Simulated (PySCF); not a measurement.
Someone meant to run BLYP/3-21G (PySCF) on C2H6N (SMILES [CH2]CN), doublet, geometry from GFN2-xTB.

Here is a job for PySCF.
```python
from pyscf import gto, scf, dft

mol = gto.Mole()
mol.atom = '''
    C     1.23751548    0.19939039   -0.32137329
    C     0.07136146   -0.37561144    0.36478766
    N    -1.18022466    0.14452210   -0.15164343
    H     2.22429519   -0.11624055   -0.04925947
    H     1.10520449    0.90202772   -1.11776832
    H     0.18451177   -0.22258751    1.46245244
    H     0.04976662   -1.47072103    0.22913017
    H    -1.18951019    1.15734169   -0.10872921
    H    -1.96595694   -0.20414861    0.38519221
'''
mol.basis = '3-21g'
mol.spin = 3
mol.verbose = 3
mol.build()

mf = dft.UKS(mol)
mf.xc = 'blyp'
mf.kernel()
```

What the program printed (banner, timings and long lists left out):

```
converged SCF energy = -133.418884070681  <S^2> = 3.7543902  2S+1 = 4.0021945
```

### Question
Why isn't this the intended calculation, and what should change?

### Answer
The spin was typed as 3, another state of the same parity. The run ends without an error, but with the wrong result: -133.41888 Eh against -133.67200 Eh for the correct input (158.8 kcal/mol). Signs: electrons (alpha, beta) 14, 11 in place of 13, 12; <S^2> 3.75 in place of 0.75. Mend: spin=1.
```diff
 mol.basis = '3-21g'
-mol.spin = 3
+mol.spin = 1
 mol.build()
```
